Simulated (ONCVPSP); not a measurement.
iridium (Ir): ONCV pseudisation with PBE, scalar-relativistic reference atom.

Input for ONCVPSP 4.0.1:

```
# ATOM AND REFERENCE CONFIGURATION
# atsym  z   nc   nv     iexc    psfile
  Ir 77.00    9    6        4      upf
#
#   n    l    f
    1    0    2.00
    2    0    2.00
    2    1    6.00
    3    0    2.00
    3    1    6.00
    3    2   10.00
    4    0    2.00
    4    1    6.00
    4    2   10.00
    4    3   14.00
    5    0    2.00
    5    1    6.00
    5    2    7.00
    6    0    1.75
    6    1    0.25
#
# PSEUDOPOTENTIAL AND OPTIMIZATION
# lmax
    3
#
#   l,   rc,      ep,       ncon, nbas, qcut
    0    1.80    0.00    4    9    7.20
    1    1.70    0.00    3    6    7.90
    2    1.50    0.00    5    8    7.40
    3    0.55    0.00    4    9   31.40
#
# LOCAL POTENTIAL
# lloc, lpopt,  rc(5),   dvloc0
    4    5    0.40   -1.00
#
# VANDERBILT-KLEINMAN-BYLANDER PROJECTORs
# l, nproj, debl
    0    2    0.80
    1    2    3.90
    2    3    3.70
    3    2    3.00
#
# MODEL CORE CHARGE
# icmod, fcfact, rcfact
    3    3.00    1.65
#
# LOG DERIVATIVE ANALYSIS
# epsh1, epsh2, depsh
   -5.00    5.00    0.04
#
# OUTPUT GRID
# rlmax, drl
    6.00    0.01
#
# TEST CONFIGURATIONS
# ncnf
    4
# nvcnf
#   n    l    f
    6
    4    3   14.00
    5    0    2.00
    5    1    6.00
    5    2    7.00
    6    0    2.00
    6    1    0.00
#
    6
    4    3   14.00
    5    0    2.00
    5    1    6.00
    5    2    7.00
    6    0    1.00
    6    1    0.00
#
    6
    4    3   14.00
    5    0    2.00
    5    1    6.00
    5    2    7.00
    6    0    0.00
    6    1    0.00
#
    6
    4    3   14.00
    5    0    2.00
    5    1    5.00
    5    2    7.00
    6    0    2.00
    6    1    0.00
#
```

Command:

```bash
oncvpsp.x < Ir.dat > Ir.out
```

Output (shortened: citation, most of the input echo, consistency checks and plot data are left out):

```
ONCVPSP  (Optimized Norm-Conservinng Vanderbilt PSeudopotential)
scalar-relativistic version 4.0.1

#   n    l    f        energy (Ha)
    1    0    2.00    -2.7980670E+03
    2    0    2.00    -4.8948448E+02
    2    1    6.00    -4.2518026E+02
    3    0    2.00    -1.1450156E+02
    3    1    6.00    -9.5702307E+01
    3    2   10.00    -7.5028995E+01
    4    0    2.00    -2.4442081E+01
    4    1    6.00    -1.8277854E+01
    4    2   10.00    -1.0712303E+01
    4    3   14.00    -2.3042289E+00
    5    0    2.00    -3.6198045E+00
    5    1    6.00    -2.0291673E+00
    5    2    7.00    -2.8051541E-01
    6    0    1.75    -2.4595795E-01
    6    1    0.25    -5.4532640E-02

Reference configufation results
  iterations    30
  all-electron total energy (Ha)   -1.78275022D+04

Begin loop to  construct optimized pseudo wave functions
and semi-local pseudopoentials for all angular momenta

Calculating optimized projector #   1

 for l=   0

    Fraction of norm inside rc  0.984429
    Optimizing pswf for qcut=   7.19 a_B^-1,  ecut=  25.88 Ha
    Residual kinetic energy error=  9.55D-07 Ha

    Energy error per electron        Cutoff
         Ha          eV             Ha
         0.01000     0.27211       10.85
         0.00100     0.02721       16.72
         0.00010     0.00272       20.43
         0.00001     0.00027       23.09

Calculating optimized projector #   2

 for l=   0

    Fraction of norm inside rc  0.121725
    Optimizing pswf for qcut=   7.19 a_B^-1,  ecut=  25.88 Ha
    Residual kinetic energy error=  3.33D-06 Ha

    Energy error per electron        Cutoff
         Ha          eV             Ha
         0.01000     0.27211        6.27
         0.00100     0.02721       16.66
         0.00010     0.00272       21.10
         0.00001     0.00027       24.23

Calculating optimized projector #   1

 for l=   1

    Fraction of norm inside rc  0.917219
    Optimizing pswf for qcut=   7.91 a_B^-1,  ecut=  31.27 Ha
    Residual kinetic energy error=  1.72D-06 Ha

    Energy error per electron        Cutoff
         Ha          eV             Ha
         0.01000     0.27211       10.51
         0.00100     0.02721       13.34
         0.00010     0.00272       22.39
         0.00001     0.00027       27.04

Calculating optimized projector #   2

 for l=   1

    Fraction of norm inside rc  0.022230
    Optimizing pswf for qcut=   7.91 a_B^-1,  ecut=  31.27 Ha
    Residual kinetic energy error=  2.98D-07 Ha

    Energy error per electron        Cutoff
         Ha          eV             Ha
         0.01000     0.27211        7.03
         0.00100     0.02721       10.34
         0.00010     0.00272       15.27
         0.00001     0.00027       24.92

   Wellstate for l =  2  n =  7
     eigenvalue =   3.4195
     asymptotic potential =   3.9195
     half-point radius =  3.0241

   Wellstate for l =  2  n =  8
     eigenvalue =   7.1195
     asymptotic potential =   7.6195
     half-point radius =  2.8319

Calculating optimized projector #   1

 for l=   2

    Fraction of norm inside rc  0.459469
    Optimizing pswf for qcut=   7.41 a_B^-1,  ecut=  27.43 Ha
    Residual kinetic energy error=  1.43D-04 Ha

    Energy error per electron        Cutoff
         Ha          eV             Ha
         0.01000     0.27211       13.55
         0.00100     0.02721       17.34
         0.00010     0.00272       33.83
         0.00001     0.00027       92.20

Calculating optimized projector #   2

 for l=   2

    Fraction of norm inside rc  0.089733
    Optimizing pswf for qcut=   7.41 a_B^-1,  ecut=  27.43 Ha
    Residual kinetic energy error=  1.23D-04 Ha

    Energy error per electron        Cutoff
         Ha          eV             Ha
         0.01000     0.27211       15.13
         0.00100     0.02721       19.45
         0.00010     0.00272       29.81
         0.00001     0.00027      107.98

Calculating optimized projector #   3

 for l=   2

    Fraction of norm inside rc  0.084404
    Optimizing pswf for qcut=   7.41 a_B^-1,  ecut=  27.43 Ha
    Residual kinetic energy error=  1.09D-03 Ha

    Energy error per electron        Cutoff
         Ha          eV             Ha
         0.01000     0.27211       17.59
         0.00100     0.02721       43.32
         0.00010     0.00272      140.31
         0.00001     0.00027      163.86

   Wellstate for l =  3  n =  5
     eigenvalue =   0.6958
     asymptotic potential =   1.1958
     half-point radius =  4.9761

Calculating optimized projector #   1

 for l=   3

    Fraction of norm inside rc  0.607737
    Optimizing pswf for qcut=  31.42 a_B^-1,  ecut= 493.57 Ha
    Residual kinetic energy error=  7.76D-06 Ha

    Energy error per electron        Cutoff
         Ha          eV             Ha
         0.01000     0.27211      364.37
         0.00100     0.02721      413.94
         0.00010     0.00272      453.70
         0.00001     0.00027      489.49

Calculating optimized projector #   2

 for l=   3

    Fraction of norm inside rc  0.003990
    Optimizing pswf for qcut=  31.42 a_B^-1,  ecut= 493.57 Ha
    Residual kinetic energy error=  9.08D-08 Ha

    Energy error per electron        Cutoff
         Ha          eV             Ha
         0.01000     0.27211      214.07
         0.00100     0.02721      301.31
         0.00010     0.00272      366.58
         0.00001     0.00027      419.23

Construct Vanderbilt / Kleinmman-Bylander projectors

B matrix Hermiticity error, ll=   0
   1   2    5.5019E-04

  Orthonormal projector coefficients  6.0428E+01  2.1382E+00

B matrix Hermiticity error, ll=   1
   1   2    1.6227E-04

  Orthonormal projector coefficients  3.3778E+01  1.3220E+00

B matrix Hermiticity error, ll=   2
   1   2   -4.7781E-04
   1   3    7.5793E-04
   2   3    3.4009E-04

  Orthonormal projector coefficients  3.2203E+01  8.5758E+00  1.2593E+00

B matrix Hermiticity error, ll=   3
   1   2    3.7077E-04

  Orthonormal projector coefficients -3.6793E+01 -1.0862E+01

Model core correction analysis
  based on d2Exc/dn_idn_j

d2excae - all-electron derivatives

   -2.847518D-02   -1.124876D-02   -7.701752D-03   -2.921582D-03
   -8.753037D-04   -2.841853D-04
   -1.124864D-02   -2.971702D-02   -2.568387D-02   -1.246530D-02
   -1.653660D-03   -6.675849D-04
   -7.701685D-03   -2.568391D-02   -2.533640D-02   -1.579429D-02
   -2.440520D-03   -6.910067D-04
   -2.921569D-03   -1.246535D-02   -1.579432D-02   -1.786413D-02
   -1.063093D-02   -4.236036D-03
   -8.753004D-04   -1.653594D-03   -2.440275D-03   -1.062980D-02
   -2.384035D-02   -1.737856D-02
   -2.841851D-04   -6.675885D-04   -6.909449D-04   -4.234893D-03
   -1.736328D-02   -2.812116D-02

d2excps - pseudofunction derivatives with no core correction

   -5.429785D-02   -2.182962D-02   -1.151122D-02   -3.097622D-03
   -1.726616D-03   -4.517777D-04
   -2.182973D-02   -2.634880D-02   -2.385925D-02   -1.198901D-02
   -1.562507D-03   -6.314716D-04
   -1.151121D-02   -2.385921D-02   -2.510396D-02   -1.607775D-02
   -2.395729D-03   -6.986873D-04
   -3.097618D-03   -1.198903D-02   -1.607778D-02   -1.822987D-02
   -1.061769D-02   -4.246526D-03
   -1.726635D-03   -1.562465D-03   -2.395484D-03   -1.061656D-02
   -2.382968D-02   -1.737595D-02
   -4.517812D-04   -6.314723D-04   -6.986259D-04   -4.245382D-03
   -1.736067D-02   -2.812228D-02

rms 2nd derivative error    5.110302E-03

rmatch, rhocmatch    0.6132   62.2522

Teter function model core charge with specified parameters

d2excps - pseudofunction derivatives with core correction

   -3.928536D-02   -1.519148D-02   -8.288687D-03   -2.458150D-03
   -1.178344D-03   -3.110252D-04
   -1.519150D-02   -2.020665D-02   -1.918646D-02   -1.062792D-02
   -1.211227D-03   -4.528530D-04
   -8.288662D-03   -1.918639D-02   -2.137824D-02   -1.489319D-02
   -2.168395D-03   -5.631744D-04
   -2.458137D-03   -1.062788D-02   -1.489317D-02   -1.782102D-02
   -1.057097D-02   -4.205967D-03
   -1.178344D-03   -1.211148D-03   -2.168149D-03   -1.056984D-02
   -2.380017D-02   -1.736519D-02
   -3.110253D-04   -4.528461D-04   -5.631082D-04   -4.204824D-03
   -1.734991D-02   -2.811685D-02

rms 2nd derivative error    3.112951E-03

Pseudoatom total energy -494.541498

Diagnostic tests using Vanderbilt-Kleinman-Bylander pseudopotentials
  1 or more projectors used as specified by nproj input data

   l    rcore       rmatch      e in        delta e   norm test  slope test

   0   1.8107015   1.8656783  -3.6198045   0.0000119   1.0005022   1.0004781
   0   1.8107015   1.8656783  -0.2459580   0.0000024   1.0000298   1.0000203

   1   1.7055602   1.7573447  -2.0291673   0.0000017   1.0001905   1.0001949
   1   1.7055602   1.7573447  -0.0545326   0.0000030   1.0000668   1.0000507

   2   1.5042134   1.5498846  -0.2805154   0.0000063   1.0001116   1.0001409
   2   1.5042134   1.5498846   3.4194846   0.0000564   1.0005038   1.0005038
   2   1.5042134   1.5498846   7.1194846   0.0003742   1.0005402   1.0005402

   3   0.5506158   0.5673337  -2.3042289   0.0004181   1.0007834   1.0003281
   3   0.5506158   0.5673337   0.6957711  -0.0009125   1.0014663   1.0014663

 Testing for bound ghosts
   n   l    E NL Schr. Eq   E Basis Diag.   E Cutoff

       0                      -72.621647    107.39  WARNING - GHOST(-)
       0                       -4.885725    107.39  WARNING - GHOST(-)
   1   0       -3.619793       -3.619763    107.39
   2   0       -0.245956       -0.224282    107.39

       1                      -41.424394     53.72  WARNING - GHOST(-)
   2   1       -2.029166       -2.028950     53.72
   3   1       -0.054530        0.067106     53.72

       2                       -1.344388    195.57  WARNING - GHOST(-)
   3   2       -0.280509       -0.272461    195.57

   4   3       -2.303811       -2.274443   1626.37

 Testing for highly-localized positive-energy ghosts
       l    <radius>/rc     E Basis Diag.   E Cutoff

Test configuration 0

   n   l     f        eae           eps        diff
   1   0  2.0000-2798.06701617
   2   0  2.0000 -489.48448491
   2   1  6.0000 -425.18026073
   3   0  2.0000 -114.50155688
   3   1  6.0000  -95.70230684
   3   2 10.0000  -75.02899496
   4   0  2.0000  -24.44208086
   4   1  6.0000  -18.27785411
   4   2 10.0000  -10.71230317
   4   3 14.0000   -2.30422889   -2.30381084    4.18D-04
   5   0  2.0000   -3.61980447   -3.61979253    1.19D-05
   5   1  6.0000   -2.02916732   -2.02916560    1.72D-06
   5   2  7.0000   -0.28051541   -0.28050909    6.32D-06
   6   0  1.7500   -0.24595795   -0.24595557    2.39D-06
   6   1  0.2500   -0.05453264   -0.05452962    3.02D-06

    Total energies and differences
      AE_ref= -1.78275022D+04  AE_tst= -1.78275022D+04  dif=  0.00D+00
      PS_ref= -4.94541498D+02  PS_tst= -4.94541498D+02  dif=  9.15D-12
      PSP excitation error= -9.15D-12

Test configuration 1

   n   l     f        eae           eps        diff
   1   0  2.0000-2798.04809588
   2   0  2.0000 -489.46589911
   2   1  6.0000 -425.16167727
   3   0  2.0000 -114.48286607
   3   1  6.0000  -95.68361679
   3   2 10.0000  -75.01033426
   4   0  2.0000  -24.42333224
   4   1  6.0000  -18.25911217
   4   2 10.0000  -10.69358011
   4   3 14.0000   -2.28550074   -2.28409453    1.41D-03
   5   0  2.0000   -3.60091853   -3.60067370    2.45D-04
   5   1  6.0000   -2.01014307   -2.01012099    2.21D-05
   5   2  7.0000   -0.26266829   -0.26269297   -2.47D-05
   6   0  2.0000   -0.23267220   -0.23264288    2.93D-05

    Total energies and differences
      AE_ref= -1.78275022D+04  AE_tst= -1.78275495D+04  dif= -4.74D-02
      PS_ref= -4.94541498D+02  PS_tst= -4.94588874D+02  dif= -4.74D-02
      PSP excitation error=  1.12D-05

Test configuration 2

   n   l     f        eae           eps        diff
   1   0  2.0000-2798.35470907
   2   0  2.0000 -489.77016094
   2   1  6.0000 -425.46599407
   3   0  2.0000 -114.78754322
   3   1  6.0000  -95.98829847
   3   2 10.0000  -75.31483082
   4   0  2.0000  -24.72827796
   4   1  6.0000  -18.56402584
   4   2 10.0000  -10.99838306
   4   3 14.0000   -2.59031417   -2.59378380   -3.47D-03
   5   0  2.0000   -3.90655020   -3.90763411   -1.08D-03
   5   1  6.0000   -2.31690693   -2.31711334   -2.06D-04
   5   2  7.0000   -0.56312981   -0.56302827    1.02D-04
   6   0  1.0000   -0.49856597   -0.49870954   -1.44D-04

    Total energies and differences
      AE_ref= -1.78275022D+04  AE_tst= -1.78271865D+04  dif=  3.16D-01
      PS_ref= -4.94541498D+02  PS_tst= -4.94225621D+02  dif=  3.16D-01
      PSP excitation error= -1.65D-04

Test configuration 3

psatom: WARNING lschvkbb convergence error n,l,iter=   3   1   4
ea(ii),et,emin,emax -5.887922E-02 -6.476714E-02 -6.476714E-02 -6.476714E-02
run_config: WARNING for fully non-local PS atom, stg. 1
 WARNING no output for configuration 4

Test configuration 4

   n   l     f        eae           eps        diff
   1   0  2.0000-2798.61082411
   2   0  2.0000 -490.00795595
   2   1  6.0000 -425.70542145
   3   0  2.0000 -115.01713663
   3   1  6.0000  -96.21808707
   3   2 10.0000  -75.54447164
   4   0  2.0000  -24.95643387
   4   1  6.0000  -18.79220007
   4   2 10.0000  -11.22584531
   4   3 14.0000   -2.81362920   -2.82078246   -7.15D-03
   5   0  2.0000   -4.09666802   -4.10580152   -9.13D-03
   5   1  5.0000   -2.48699279   -2.49160329   -4.61D-03
   5   2  7.0000   -0.67984127   -0.67979553    4.57D-05
   6   0  2.0000   -0.54674976   -0.54692532   -1.76D-04

    Total energies and differences
      AE_ref= -1.78275022D+04  AE_tst= -1.78253098D+04  dif=  2.19D+00
      PS_ref= -4.94541498D+02  PS_tst= -4.92344446D+02  dif=  2.20D+00
      PSP excitation error= -4.64D-03
```

Note: ghosts flagged at negative energy: s at -1976.1 eV, s at -132.9 eV, p at -1127.2 eV, d at -36.6 eV; no localised positive-energy state flagged. A true bound ghost makes a file unfit for plane-wave use.

The run took about 6 s on one core of a shared server CPU.
